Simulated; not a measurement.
The aim was a calculation of C$_{2}$H$_{2}$N (SMILES [CH2-]C#N), charge -1, singlet, at a GFN2-xTB geometry (a gas-phase anion, which may not be bound at this level) with MP2/6-31G.

The program was given this input:
Input:
```yaml
crystal:
  periodic: [false, false, false]
  atoms:
    - {symbol: C, position_ang: [0.00239539, -0.05738577, -1.17430271]}
    - {symbol: C, position_ang: [-0.00030500, -0.00940597, 0.17345626]}
    - {symbol: N, position_ang: [-0.00297384, 0.15282315, 1.34104101]}
    - {symbol: H, position_ang: [0.92298158, -0.33199703, -1.68935248]}
    - {symbol: H, position_ang: [-0.91470705, -0.33701456, -1.69285587]}
basis:
  gaussian:
    orbitals: 6-31G
total_charge: -1.5
magnetization: {spin_polarized: false}
correlation: {method: mp2}
```

It wrote (shortened):

```
Error: invalid value for `total_charge`: a molecule in open space takes a whole number
```

Question: Why isn't this the intended calculation, and what should change?

Answer: The charge isn't a whole number. The program stops before any SCF cycle: `Error: invalid value for 'total_charge': a molecule in open space takes a whole number`. Mend: a whole number.
```diff
     orbitals: 6-31G
-total_charge: -1.5
+total_charge: -1
 magnetization: {spin_polarized: false}
```
The mended run converges to -131.51592 Eh.
